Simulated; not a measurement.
Reaction (substitution at a C–O bond): `CO[SiH2][SeH]` + `O[SiH](S)Cl` → `CO[SiH](S)Cl` + `O[SiH2][SeH]`

Computed with an electronic-structure code on PBE0-D4/def2-TZVP structures; ΔE is electronic, products minus reactants. CCSD(T)/CBS is the MP2 limit (def2-TZVPP, def2-QZVPP) plus CCSD(T) − MP2 in def2-TZVPP, frozen cores. For Se outer-core shells are correlated without core-valence functions, which leaves a few kJ/mol of doubt a bond. Scalar relativity is left out up to krypton. One conformer a species, not always the lowest.

```tsv
species	CCSD(T)/def2-SVP energy (Eh)
`CO[SiH2][SeH]`	-2805.29765
`O[SiH](S)Cl`	-1222.87987
`CO[SiH](S)Cl`	-1262.02934
`O[SiH2][SeH]`	-2766.14938
```

Question: Work out ΔE.

Answer: ΔE = (-1262.02934) + (-2766.14938) − (-2805.29765) − (-1222.87987) = -0.00120 Eh = -3.2 kJ/mol. CCSD(T)/CBS gives -1.9 kJ/mol.

Question: What do rigid-rotor, harmonic-oscillator terms from PBE0-D4/def2-TZVP frequencies (298.15 K, 1 bar) make of the CCSD(T)/CBS value? (Estimate.)

Answer: the program gave: ΔZPE = 0.0 kJ/mol, ΔH = -1.7 kJ/mol, ΔS = -1 J/(mol·K), ΔG = -1.3 kJ/mol. Modes under 50 cm⁻¹ make the entropy rough.

Largest T1 diagnostic among the species: 0.011.

Leaving LDA and LC-ωPBE aside and taking each functional with its dispersion term where it has one, the values, not all of them listed here, spread over 1.5 kJ/mol, from BLYP-D4 to B97M-V.

Wall times of runs on species here (7 to 10 atoms): BLYP-D4/def2-TZVPP single point (4 runs), 1.9 to 4 s each on 2 to 4 threads; PBE0-D4/def2-TZVP vibrational analysis (4 runs), 97 s to 2.2 min each on 2 to 4 threads, plus one NVIDIA H100 GPU for one of the runs. They ran on AMD EPYC 7R13 or Arm Neoverse V1. The hosts and some GPUs were shared with other jobs. The program was a development build.
